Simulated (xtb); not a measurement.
H$_{4}$As$_{2}$F$_{4}$Ga$_{2}$, singlet, at a GFN2-xTB geometry (such geometries of metal compounds can be far from the true shape).

Input for xtb:
```
$ xtb mol.xyz --gfn 1 --etemp 10000 --json

# file mol.xyz
12

Ga     1.26531324     1.17305256     0.54146804
Ga    -0.96081441    -1.08955435    -0.41090801
As     0.32204040     3.33058346     0.07443057
H     -0.22281434     3.36374378     1.48172250
H     -0.90975277     2.61474262    -0.38571392
F      2.73892581     0.41405079     1.17682113
F      0.72150626    -0.11475080    -1.06864127
As    -0.84601771    -3.47434229    -0.41827585
H     -1.55210633    -3.47678547     0.91491276
H      0.47260851    -3.35986031     0.28907711
F     -0.19809595    -0.14818381     1.27370445
F     -2.14413035     0.18374569    -0.82638047
```

Question: What is the computed HOMO-LUMO gap (GFN1-xTB (xtb))?

Answer: 4.06 eV

Question: What total energy (a free energy at this electronic temperature) does GFN1-xTB give?

Answer: -30.3829 Eh
